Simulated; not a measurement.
Geometry (Å), basis def2-TZVP:
```xyz
2

Zn     0.00000     0.00000    -1.53611
I      0.00000     0.00000     0.86950
```

Output of a run of the program:

```
WARN dft: RAYON_NUM_THREADS=1 ignored (pool sized by the plan → 1); use --threads N
Functional definition: HF
these checks for a lower state are left out or cut short: cluster_reference
integrals: 0.06 GiB planned
929 factors; integrals over basis functions are off by at most 2.7e-4 eV
mean field: 0.29 GiB planned
mean field evaluation 1: about -56440.3616 eV, gradient 2.6e1 eV
mean field evaluation 2: about -56440.4274 eV, gradient 2.6e1 eV
mean field evaluation 4: about -56442.4400 eV, gradient 4.1e0 eV
mean field evaluation 8: about -56442.4602 eV, gradient 1.7e-1 eV
mean field -56442.46023340 eV, -2074.2221555039 hartree, gradient 2.2e-6 eV, S^2 0.000000; 0 other end points of the search recorded, 0 dependent functions left out
18 core orbitals not correlated
reference -56442.46023340 eV, -2074.2221555039 hartree; 9, 9 occupied and 71, 71 virtual orbitals, 929 factors
densities: 0.21 GiB planned
second order -14.08442004 eV of doubles, -0.00000000 eV of singles
the calculation of the forces begins
mean field evaluation 16: about -56442.3494 eV, gradient 8.7e-1 eV
relax step   1: F+E_penalty+E_count = -56456.54465344 eV  Δ(F+E_penalty+E_count) = +0.000e0 eV  max|allowed force component| = 3.079e-1 eV/Å  Δτ_max = 0.0000 Å  (61 SCF iters, accepted)
these checks for a lower state are left out or cut short: starts, cluster_reference, orbital_swaps, neighbouring_geometries, increment
integrals: 0.06 GiB planned
929 factors; integrals over basis functions are off by at most 2.6e-4 eV
mean field: 0.29 GiB planned
mean field -56442.45078348 eV, -2074.2218082257 hartree, gradient 1.6e-6 eV, S^2 0.000000; 0 other end points of the search recorded, 0 dependent functions left out
18 core orbitals not correlated
reference -56442.45078348 eV, -2074.2218082257 hartree; 9, 9 occupied and 71, 71 virtual orbitals, 929 factors
densities: 0.21 GiB planned
second order -14.09756407 eV of doubles, -0.00000000 eV of singles
the calculation of the forces begins
relax step   2: F+E_penalty+E_count = -56456.54834755 eV  Δ(F+E_penalty+E_count) = -3.694e-3 eV  max|allowed force component| = 1.031e-1 eV/Å  Δτ_max = 0.0172 Å  (61 SCF iters, accepted)
these checks for a lower state are left out or cut short: starts, cluster_reference, orbital_swaps, neighbouring_geometries, increment
integrals: 0.06 GiB planned
929 factors; integrals over basis functions are off by at most 2.6e-4 eV
mean field: 0.29 GiB planned
mean field evaluation 32: about -56442.4510 eV, gradient 8.5e-1 eV
mean field -56442.45444168 eV, -2074.2219426619 hartree, gradient 1.6e-6 eV, S^2 0.000000; 0 other end points of the search recorded, 0 dependent functions left out
18 core orbitals not correlated
reference -56442.45444168 eV, -2074.2219426619 hartree; 9, 9 occupied and 71, 71 virtual orbitals, 929 factors
densities: 0.21 GiB planned
second order -14.09432531 eV of doubles, -0.00000000 eV of singles
the calculation of the forces begins
relax step   3: F+E_penalty+E_count = -56456.54876699 eV  Δ(F+E_penalty+E_count) = -4.194e-4 eV  max|allowed force component| = 1.227e-3 eV/Å  Δτ_max = 0.0040 Å  (59 SCF iters, accepted)
these checks for a lower state are left out or cut short: cluster_reference
integrals: 0.06 GiB planned
929 factors; integrals over basis functions are off by at most 2.6e-4 eV
mean field: 0.29 GiB planned
mean field -56442.45444168 eV, -2074.2219426619 hartree, gradient 1.6e-6 eV, S^2 0.000000; 1 other end points of the search recorded, 0 dependent functions left out
18 core orbitals not correlated
reference -56442.45444168 eV, -2074.2219426619 hartree; 9, 9 occupied and 71, 71 virtual orbitals, 929 factors
densities: 0.21 GiB planned
second order -14.09432531 eV of doubles, -0.00000000 eV of singles
the calculation of the forces begins
Total energy: -56456.54876699 eV, -2074.7398995635 hartree
Atom 0 at    -0.000000     0.000000    -1.522942 Å, force     0.000000     0.000000    -0.001227 eV/Å
Atom 1 at     0.000000    -0.000000     0.856327 Å, force    -0.000000    -0.000000     0.001227 eV/Å
Dipole moment:     0.000000     0.000000    -1.436604 e Å
Checks for a lower state left out: cluster_reference
```

Task: Write an input that produces this run.

Result: Several could match; the one computed here: 
Input:
```yaml
crystal:
  periodic: [false, false, false]
  atoms:
    - {symbol: Zn, position_ang: [-0.00000000, -0.00000000, -1.53611285]}
    - {symbol: I, position_ang: [0.00000000, 0.00000000, 0.86949784]}
basis:
  gaussian:
    orbitals: def2-TZVP
total_charge: 1
magnetization: {spin_polarized: false}
correlation: {method: mp2, electrons: outside_noble_gas}
relax: {f_tol: 0.003, max_steps: 100}
```
